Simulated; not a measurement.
## Nudged elastic band run: TiAl20

Input file:

```yaml
crystal:
  lattice:
    - [5.727565, 0.0, 0.0]
    - [0.0, 5.727565, 0.0]
    - [0.0, 0.0, 21.1]
  atoms:
    - { symbol: Al, position: [0.0, 0.0, 0.0473934] }
    - { symbol: Al, position: [0.5, 0.0, 0.0473934] }
    - { symbol: Al, position: [0.0, 0.5, 0.0473934] }
    - { symbol: Al, position: [0.5, 0.5, 0.0473934] }
    - { symbol: Al, position: [0.24946865, 0.25017475, 0.14085045] }
    - { symbol: Al, position: [0.74955579, 0.25033259, 0.14231805] }
    - { symbol: Al, position: [0.24982248, 0.75012124, 0.14133559] }
    - { symbol: Al, position: [0.74977294, 0.75041672, 0.14085096] }
    - { symbol: Al, position: [0.00067758, -0.0008666, 0.23733317] }
    - { symbol: Al, position: [0.49773283, -0.00084886, 0.23728126] }
    - { symbol: Al, position: [0.00064872, 0.50206807, 0.23728825] }
    - { symbol: Al, position: [0.49761356, 0.50220093, 0.23729666] }
    - { symbol: Al, position: [0.24889036, 0.25111243, 0.33024717] }
    - { symbol: Al, position: [0.74857563, 0.25111219, 0.33086342] }
    - { symbol: Al, position: [0.24880283, 0.75092865, 0.33654943] }
    - { symbol: Al, position: [0.74855912, 0.75087624, 0.33024348] }
    - { symbol: Al, position: [-0.01007225, 0.00977797, 0.4249898] }
    - { symbol: Al, position: [0.50723329, 0.00939044, 0.42514622] }
    - { symbol: Al, position: [-0.00975366, 0.49243152, 0.42511375] }
    - { symbol: Al, position: [0.50715343, 0.49254887, 0.4253168] }
    - { symbol: Ti, position: [0.24807484, 0.75149288, 0.49873426] }
basis:
  ecutwfc: 500.0
kpoints:
  mp_grid: { grid: [3, 3, 1] }
hamiltonian:
  xc: r2scan
scf:
  occupations: { method: gaussian, width: 0.1 }
  lower_state_search: "off"
neb:
  images: 5
  f_tol: 0.05
  initial_path: idpp
  max_iterations: 18
  spring: { min: 2.0, max: 10.0 }
  constraints: [{ sites: [0, 1, 2, 3] }]
  final_atoms:
    - { symbol: Al, position: [0.0, 0.0, 0.04739336] }
    - { symbol: Al, position: [0.49999999, 0.0, 0.04739336] }
    - { symbol: Al, position: [0.0, 0.49999999, 0.04739336] }
    - { symbol: Al, position: [0.49999999, 0.49999999, 0.04739336] }
    - { symbol: Al, position: [0.25101367, 0.24987389, 0.14210153] }
    - { symbol: Al, position: [0.74930457, 0.25072076, 0.14199266] }
    - { symbol: Al, position: [0.25023998, 0.74979651, 0.14230604] }
    - { symbol: Al, position: [0.7501429, 0.74900348, 0.14210649] }
    - { symbol: Al, position: [-0.0001776, 0.00026096, 0.23998051] }
    - { symbol: Al, position: [0.50064108, -0.00313565, 0.23955049] }
    - { symbol: Al, position: [0.00322564, 0.49945194, 0.23955237] }
    - { symbol: Al, position: [0.50214735, 0.49793069, 0.23941265] }
    - { symbol: Al, position: [0.24883957, 0.25139079, 0.33517917] }
    - { symbol: Al, position: [0.75138007, 0.24880845, 0.3366788] }
    - { symbol: Al, position: [0.2511184, 0.74903041, 0.33339235] }
    - { symbol: Al, position: [0.74873464, 0.75134731, 0.33518019] }
    - { symbol: Al, position: [-0.26382798, 0.26417738, 0.5060977] }
    - { symbol: Al, position: [0.49832264, 0.00280214, 0.42732836] }
    - { symbol: Al, position: [-0.00213216, 0.50165171, 0.42731467] }
    - { symbol: Al, position: [0.475712, 0.52502618, 0.43205044] }
    - { symbol: Ti, position: [0.00289727, 0.99710723, 0.4262533] }
  order_check: false
```

Command:

```bash
$ dft run input.yaml --threads 4 --pin off --max-ram 10240MiB --backend cpu --events-out ev --progress --plain --runs-dir out
```

Output, in part (warnings, iteration lines):

```
NEB end point (image 0): max|allowed force component| = 1.472e-2 eV/Å (the criterion of neb.relax_end_points is 1.000e-2)
NEB end point (image 6): max|allowed force component| = 2.128e-2 eV/Å (the criterion of neb.relax_end_points is 1.000e-2)
NEB iter   1: max|band force component| = 2.420e0 eV/Å  barrier→ = 1.1520 eV  barrier← = 2.4668 eV  Δτ_max = 0.2000 Å  (67 SCF iters)
NEB iter   2: max|band force component| = 1.606e0 eV/Å  barrier→ = 0.8488 eV  barrier← = 2.1636 eV  Δτ_max = 0.1992 Å  (45 SCF iters)
NEB iter   3: max|band force component| = 1.387e0 eV/Å  barrier→ = 0.8316 eV  barrier← = 2.1464 eV  Δτ_max = 0.1980 Å  (42 SCF iters)
NEB iter   4: max|band force component| = 1.002e0 eV/Å  barrier→ = 0.8384 eV  barrier← = 2.1532 eV  Δτ_max = 0.1159 Å  (47 SCF iters)
NEB iter   5: max|band force component| = 1.857e-1 eV/Å  barrier→ = 0.8432 eV  barrier← = 2.1580 eV  CI = image 3  Δτ_max = 0.0739 Å  (46 SCF iters)
NEB iter   6: max|band force component| = 7.026e-2 eV/Å  barrier→ = 0.8488 eV  barrier← = 2.1636 eV  CI = image 3  Δτ_max = 0.0274 Å  (39 SCF iters)
NEB iter   7: max|band force component| = 4.515e-2 eV/Å  barrier→ = 0.8465 eV  barrier← = 2.1614 eV  CI = image 3  Δτ_max = 0.0563 Å  (33 SCF iters)
NEB iter   8: max|band force component| = 9.966e-2 eV/Å  barrier→ = 0.8403 eV  barrier← = 2.1552 eV  CI = image 3  Δτ_max = 0.1632 Å  (7 SCF iters)
NEB iter   9: max|band force component| = 1.207e-1 eV/Å  barrier→ = 0.8222 eV  barrier← = 2.1370 eV  CI = image 3  Δτ_max = 0.2000 Å  (40 SCF iters)
NEB iter  10: max|band force component| = 1.863e-1 eV/Å  barrier→ = 0.7611 eV  barrier← = 2.0760 eV  CI = image 3  Δτ_max = 0.1027 Å  (43 SCF iters)
NEB iter  11: max|band force component| = 2.429e-1 eV/Å  barrier→ = 0.7149 eV  barrier← = 2.0297 eV  CI = image 3  Δτ_max = 0.2000 Å  (42 SCF iters)
NEB iter  12: max|band force component| = 4.394e-1 eV/Å  barrier→ = 0.6011 eV  barrier← = 1.9159 eV  CI = image 3  Δτ_max = 0.1030 Å  (42 SCF iters)
NEB iter  13: max|band force component| = 5.437e-1 eV/Å  barrier→ = 0.5321 eV  barrier← = 1.8469 eV  CI = image 3  Δτ_max = 0.2000 Å  (39 SCF iters)
NEB iter  14: max|band force component| = 2.202e0 eV/Å  barrier→ = 0.3893 eV  barrier← = 1.7041 eV  CI = image 3  Δτ_max = 0.1001 Å  (40 SCF iters)
NEB iter  15: max|band force component| = 8.017e-1 eV/Å  barrier→ = 0.3242 eV  barrier← = 1.6390 eV  CI = image 2  Δτ_max = 0.1986 Å  (39 SCF iters)
NEB iter  16: max|band force component| = 3.233e-1 eV/Å  barrier→ = 0.3231 eV  barrier← = 1.6379 eV  CI = image 2  Δτ_max = 0.1578 Å  (41 SCF iters)
NEB iter  17: max|band force component| = 2.667e-1 eV/Å  barrier→ = 0.3093 eV  barrier← = 1.6241 eV  CI = image 2  Δτ_max = 0.1996 Å  (40 SCF iters)
NEB iter  18: max|band force component| = 4.085e-1 eV/Å  barrier→ = 0.2908 eV  barrier← = 1.6057 eV  CI = image 2  Δτ_max = 0.2000 Å  (39 SCF iters)
Error: NEB band did not converge after 18 iterations: max|band force component| = 4.08e-1 eV/Å (threshold 5.0e-2), which iteration 7 met ahead of a move of the climbing image (`neb.f_tol`); raise `neb.max_iterations` in a new run, which can start from the last band evaluated (`neb.initial_path`, …
```

It did not converge within its limit. The band force fell under the threshold earlier too, but the program's further tests of the path sent the band on. The band didn't meet its force threshold, so its energies are provisional: the largest band force was still 0.41 eV/Å, and over the last iterations the top moved between 0.29 and 0.32 eV. Neighbouring images lie up to 2.1 Å apart, so the band is torn or far too coarse. Limits of this set-up: coarse k mesh, thin slab, slab without dipole correction.

Final band (atoms are numbered from 1 in the order of the input):

| image | path coordinate (Å) | energy (eV) | Al20–Ti21 (Å) | Al13–Ti21 (Å) | Al14–Ti21 (Å) |
| --- | --- | --- | --- | --- | --- |
| 0 | 0.00 | 0.000 | 2.61 | 4.56 | 5.38 |
| 1 | 1.21 | 0.216 | 2.59 | 4.48 | 5.21 |
| 2 | 2.15 | 0.291 | 2.64 | 4.18 | 5.02 |
| 3 | 2.56 | 0.228 | 2.69 | 3.86 | 4.85 |
| 4 | 3.05 | 0.003 | 2.78 | 3.46 | 4.58 |
| 5 | 4.88 | -0.408 | 3.11 | 2.82 | 3.70 |
| 6 | 7.02 | -1.315 | 3.83 | 2.79 | 2.78 |

The run took 57 min on 4 threads of Arm Neoverse V1, with other jobs on the host, peak memory 7.5 GiB.
